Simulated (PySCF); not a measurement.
B(F)2(OH)(HOMe) (CH5BF2O2), SMILES CO.B(O)(F)F (of its parts, which are bonded in the computed structure), neutral, multiplicity 1. Atoms are numbered in the order given.

```xyz
11

B      0.1524     0.2881     0.6079
F     -0.1410     1.4798     0.0375
F      1.4341     0.1414     1.0318
O     -0.8687    -0.3176     1.2992
H     -0.5356    -1.0244     1.8582
C     -0.8356    -0.6932    -1.7510
O      0.3024    -0.7252    -0.9001
H     -0.9968     0.3131    -2.1647
H     -1.6904    -0.9603    -1.1182
H     -0.7262    -1.4326    -2.5575
H      1.0929    -0.4257    -1.3680
```
Charge 0, spin multiplicity 1.

The structure is a stationary point at PBE0-D3(BJ)/def2-SVP. The structure was generated by enumeration; whether it is a known compound was not checked. Other conformers were not sampled.

Calculation: PBE0-D3(BJ)/def2-SVP (PySCF).

Harmonic, unscaled wavenumbers; measured fundamentals usually lie a few per cent lower.

```
mode  ν (cm⁻¹)  IR (km/mol)  moving atoms (share of kinetic energy)
----  --------  -----------  --------------------------------------
1           74          3.5          O 30 %, H 28 %, C 26 %, F 15 %
2          159          4.4                  H 55 %, F 23 %, C 17 %
3          168          1.1          H 54 %, C 18 %, O 16 %, F 10 %
4          234         53.6           O 43 %, F 26 %, B 14 %, H 9 %
5          276         17.9                  O 39 %, H 31 %, F 27 %
6          332         22.6                  O 51 %, F 24 %, H 15 %
7          417         81.9                  H 74 %, O 13 %, F 13 %
8          454         27.9           F 53 %, H 19 %, O 18 %, B 9 %
9          475         24.2          F 53 %, O 24 %, H 12 %, B 10 %
10         610        341.4           B 51 %, F 23 %, O 17 %, H 9 %
11         635         68.5                          H 63 %, O 21 %
12         850         91.1                   F 56 %, O 31 %, B 9 %
13         994        122.0                  H 72 %, O 14 %, F 10 %
14        1077         22.1                          H 83 %, C 13 %
15        1103         76.0                  O 46 %, C 37 %, H 14 %
16        1182          0.7                          H 76 %, C 18 %
17        1330         65.1          H 55 %, B 18 %, C 13 %, O 10 %
18        1369        340.8                  B 58 %, H 22 %, F 14 %
19        1403        343.8                  B 64 %, H 16 %, O 13 %
20        1457         22.6                           H 83 %, C 9 %
21        1474          1.0                                  H 93 %
22        1486         12.9                                  H 97 %
23        3068         28.3                                  H 97 %
24        3172         13.2                          H 90 %, C 10 %
25        3207          0.9                          H 90 %, C 10 %
26        3853        103.2                                  H 94 %
27        3944         83.6                                  H 94 %
```
